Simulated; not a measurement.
Basis sets compared for Cu(CO)(vinyl) (C₃H₃CuO). The state is a singlet with charge 0. Geometry r2SCAN-D4/def2-SVP. The program on 4 threads of Arm Neoverse V2 on a shared host; times are rough, and most runs start from earlier orbitals.

Cartesian coordinates in Å:
```
Cu 0.5550 -0.1283 -0.9611
C 0.8020 -0.5622 -2.6965
O 0.9521 -0.8332 -3.7931
C 0.2818 0.3308 0.8562
C -0.8873 0.1897 1.5151
H 1.1011 0.7481 1.4682
H -1.7918 -0.2121 1.0376
H -1.0129 0.4671 2.5736
```

Binding counts from free atoms (Cu doublet, C triplet, O triplet, H doublet) in the same basis, without a counterpoise term.

| level | functions | energy (Eh) | HOMO (eV) | LUMO (eV) | binding per atom (eV) | wall time |
| --- | --- | --- | --- | --- | --- | --- |
| PBE-D4/def2-SVP | 102 | -1830.9922 | -5.49 | -3.09 | 4.60 | 0.95 s |
| PBE-D4/def2-TZVP (with forces) | 187 | -1831.4649 | -5.73 | -3.24 | 4.50 | 1.9 s |
| r2SCAN-D4/def2-TZVP | 187 | -1831.8094 | -5.86 | -3.09 | 4.37 | 3.6 s |
| PBE0-D4/def2-SVP | 102 | -1830.9871 | -6.54 | -2.23 | 4.39 | 1.1 s |
| PBE0-D4/def2-TZVP | 187 | -1831.4491 | -6.75 | -2.32 | 4.31 | 2.3 s |

**Question.** Estimate the rows for PBE-D4/def2-TZVPD, r2SCAN-D4/def2-TZVPD, PBE0-D4/def2-TZVPD.

**Answer.** 
```tsv
level	functions	energy (Eh)	HOMO (eV)	LUMO (eV)	binding per atom (eV)	wall time
PBE-D4/def2-TZVPD	226	-1831.4666	-5.76	-3.30	4.50	2.2 s
r2SCAN-D4/def2-TZVPD	226	-1831.8106	-5.88	-3.14	4.37	4.6 s
PBE0-D4/def2-TZVPD	226	-1831.4504	-6.78	-2.40	4.31	3.3 s
```
